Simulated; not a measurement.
Reactions of C3H6SSi, SMILES `C=C([SiH3])C=S`.

Computed with an electronic-structure code on PBE0-D4/def2-TZVP structures; ΔE is electronic, products minus reactants. CCSD(T)/CBS is the MP2 limit (def2-TZVPP, def2-QZVPP) plus CCSD(T) − MP2 in def2-TZVPP, frozen cores. This one scheme is used for every species. Functionals use def2-TZVPP. Elements past krypton have def2 core potentials. For As, Sb, Se outer-core shells are correlated without core-valence functions, which leaves a few kJ/mol of doubt a bond. Scalar relativity is left out up to krypton. One conformer a species, not always the lowest.

| reaction | r2SCAN-D4 (kJ/mol) | ωB97M-V (kJ/mol) |
| --- | --- | --- |
| `C=C([SiH3])C=S` + H₂O → `C=C(O)[SiH3]` + `C=S` | 64 | 60 |
| `C=C([SiH3])C=S` + `BNC=C` → `BN([SiH3])C=C` + `C=CC=S` | -45 | -45 |
| `C=C([SiH3])C=S` + `C[AsH][SiH3]` → `[SiH3]C[AsH][SiH3]` + `C=CC=S` | -18 | -14 |
| `C=C([SiH3])C=S` + `[F][SbH][F]` → `[F][Sb]([F])[SiH3]` + `C=CC=S` | -44 | -33 |
| `C=C([SiH3])C=S` + `C[SiH](O)Cl` → `C[SiH](Cl)OC=S` + `C=C[SiH3]` | 19 | 20 |
| `C=C([SiH3])C=S` + `SS` → `C=C([SiH3])SS` + `C=S` | 19 | 16 |
| `C=C([SiH3])C=S` + `[AlH2][SeH]` → `[AlH2][Se][SiH3]` + `C=CC=S` | -84 | -78 |
| `C=C([SiH3])C=S` + `O[SiH]` → `[SiH]O[SiH3]` + `C=CC=S` | -110 | -108 |

(1) Give the CCSD(T)/CBS values in the same order. (Best estimate.)

Largest T1 diagnostic: 0.016, for `C=S`.

Results:

(1) Computed: 72, -48, -16, -37, 29, 16, -81, -108 kJ/mol.

Wall times of runs on species here: PBE0-D4/def2-TZVP vibrational analysis (16 runs), 0.8 s to 2.5 min each. They ran on 2 to 4 threads of various AMD EPYC and Arm Neoverse processors (where recorded), plus one NVIDIA H100 GPU for one of the runs. Some shared hosts and GPUs; development build.
